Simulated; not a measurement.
`C=[N][Al]([SiH3])[SiH3]` + H₂ → `C=[N][AlH][SiH3]` + SiH₄ at 700 K and 1 bar (hydrogenolysis of the Al–Si bond).

Gas-phase electronic energies from the program, PBE0-D4/def2-TZVP geometries. CCSD(T)/CBS is the MP2 limit (def2-TZVPP, def2-QZVPP) plus CCSD(T) − MP2 in def2-TZVPP, frozen cores. This one scheme is used for every species. One conformer a species, not always the lowest.

```
                  species  CCSD(T)/CBS energy (Eh)  H − E (kJ/mol)  S (J/(mol·K))
`C=[N][Al]([SiH3])[SiH3]`               -917.72125           313.8          585.4
                       H₂                 -1.17544            46.8          155.3
       `C=[N][AlH][SiH3]`               -627.43666           239.9          475.1
                     SiH₄               -291.46306           115.5          252.9
```

H − E and S are ideal-gas, rigid-rotor, harmonic terms from PBE0-D4/def2-TZVP, for one conformer and one mirror image of each species. For small species the MP2-based limit differs from directly extrapolated CCSD(T) by up to some mEh (0.8 for H₂); such offsets cancel only in part. 1 Eh = 2625.50 kJ/mol, R = 8.31446 J/(mol·K).

Task: By hand: ΔE, ΔH, ΔS and ΔG.

Result: ΔE = (-627.43666) + (-291.46306) − (-917.72125) − (-1.17544) = -0.00303 Eh = -8.0 kJ/mol. Δ(H − E) = 239.9 + 115.5 − 313.8 − 46.8 = -5.2, so ΔH = -13.2 kJ/mol. ΔS = 475.1 + 252.9 − 585.4 − 155.3 = -12.7 J/(mol·K). ΔG = -13.2 − 700 × (-12.7)/1000 = -4.3 kJ/mol.

Task: By hand: the equilibrium constant, and the temperature at which ΔG would vanish if ΔH and ΔS stayed fixed.

Result: log₁₀ K = −ΔG/(RT ln 10) = 0.3. ΔG = 0 at ΔH/ΔS = 1039 K, though so small a ΔS makes that figure unsure.

TΔS isn't small against ΔH here. The sign of ΔG lies within the doubt. A doubt of 5 kJ/mol in ΔE shifts log₁₀ K by 0.4 here. Other conformers and mirror images would add mixing entropy, several J/(mol·K) or more a flexible species. Modes under 60 cm⁻¹, often nearly free rotors, make the harmonic entropy too high. These are equilibria of isolated gas molecules and say nothing of rates. Largest T1 diagnostic: 0.016 (customary marks: 0.02 for closed shells, 0.045 for open ones).

Wall times of runs on species here (2 to 13 atoms): PBE0-D4/def2-TZVPP single point (4 runs), 0.05 to 3.8 s each on 2 to 4 threads; CCSD(T)/def2-QZVPP single point (2 runs), 0.15 to 12 s each on 2 threads; CCSD(T)/def2-TZVPP single point (4 runs), 0.1 s to 3.4 min each on 2 to 4 threads; MP2/def2-QZVPP single point (2 runs), 20 to 27 s each on 2 to 4 threads; PBE0-D4/def2-TZVP vibrational analysis (4 runs), 0.15 s to 4.7 min each on 2 to 4 threads; PBE0-D4/def2-TZVP relaxation (4 runs), 0.15 s to 7.6 min each on 2 to 4 threads. They ran on Arm Neoverse V2 or Intel Xeon 6975P-C (where recorded). Some hosts were shared with other jobs. The program was a development build.
